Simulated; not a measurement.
Reaction (ligand exchange at the Si–O bond): `OC(F)(Cl)O[SiH3]` + `C[SiH2]N` → `C[SiH2]N[SiH3]` + `OC(O)(F)Cl`

Gas-phase electronic energies from the program, PBE0-D4/def2-TZVP geometries. CCSD(T)/CBS is the MP2 limit (def2-TZVPP, def2-QZVPP) plus CCSD(T) − MP2 in def2-TZVPP, frozen cores. DFT in def2-TZVPP. Each species was taken in one conformer, which may not be the lowest.

(1) Is it downhill or uphill in electronic energy at CCSD(T)/CBS, and by how much? (An estimate is asked.)

(2) What do these levels give: revPBE-D4, BLYP-D4, B97M-V, CAM-B3LYP-D4, ωB97M-V, B2PLYP? (Best estimate.)

Largest T1 diagnostic among the species: 0.012.

Results:

(1) The calculation gave: Uphill: ΔE = +6.3 kcal/mol.

(2) The calculation gave: revPBE-D4 4.9, BLYP-D4 6.8, B97M-V 6.2, CAM-B3LYP-D4 7.0, ωB97M-V 6.3, B2PLYP 6.6 kcal/mol.

Leaving LDA and LC-ωPBE aside and taking each functional with its dispersion term where it has one, the values spread over 2.1 kcal/mol, from revPBE-D4 to CAM-B3LYP-D4. In def2-TZVPP, CCSD(T) changes the Hartree–Fock value by −1.0 kcal/mol (the triples alone add −0.1 kcal/mol) and MP2 changes it by −0.8 kcal/mol. At CCSD(T), def2-SVP lies −1.7 kcal/mol from the extrapolated value and def2-TZVPP −0.3 kcal/mol.

Wall times of runs on species here (7 to 13 atoms): BLYP-D4/def2-TZVPP single point (4 runs), 0.8 to 2.5 s each; PBE0-D4/def2-TZVP vibrational analysis (4 runs), 67 s to 1.9 min each. They ran on 2 to 4 threads of various AMD EPYC, Arm Neoverse and Intel Xeon processors (where recorded). Some hosts were shared, so the times are rough. The program was a development build.
